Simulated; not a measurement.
Reactions of ClGeH₄N, SMILES `[NH2][GeH2][Cl]`.

Program: an electronic-structure code. Geometries: PBE0-D4/def2-TZVP. ΔE: electronic, gas phase. CCSD(T)/CBS adds triple-zeta CCSD(T) − MP2 to the extrapolated MP2 energy (def2 sets, frozen cores). This one scheme is used for every species. Double bonds are as drawn, so ΔE can hold a change between cis and trans. No spin–orbit coupling; open shells (•) take unrestricted orbitals. For Br, Ge outer-core shells are correlated without core-valence functions, which leaves a few kJ/mol of doubt a bond. Scalar relativity is left out up to krypton. Each species was taken in one conformer, which may not be the lowest.

(1) Order these by ΔE at CCSD(T)/CBS, lowest first. (Best estimate.)
A. `[NH2][GeH2][Cl]` + `C/N=C(/O)F` → `[NH2][GeH]([F])[Cl]` + `C/N=C/O`
B. `[NH2][GeH2][Cl]` + `[BH2][AlH][SiH3]` → `[BH2][GeH2][Cl]` + `[NH2][AlH][SiH3]`
C. `[NH2][GeH2][Cl]` + `F[C](F)F`• → `[NH][GeH2][Cl]`• + `FC(F)F`
D. `[NH2][GeH2][Cl]` + `N[Si@H](F)N[Si@@H](N)Cl` → `[NH2][GeH2][NH][SiH](N)F` + `N[SiH](Cl)Cl`
E. `[NH2][GeH2][Cl]` + `FC[SiH2]Br` → `[Cl][GeH2][Br]` + `N[SiH2]CF`

Largest T1 diagnostic: 0.014, for `F[C](F)F`•.

Results:

(1) A (-120.6 kJ/mol), B (-105.0 kJ/mol), E (-12.6 kJ/mol), C (+16.6 kJ/mol), D (+30.3 kJ/mol).

Wall times of runs on species here: PBE0-D4/def2-TZVP vibrational analysis (14 runs), 11 s to 4.4 min each. They ran on 2 to 4 threads of various AMD EPYC, Arm Neoverse and Intel Xeon processors (where recorded). Some shared hosts; development build.
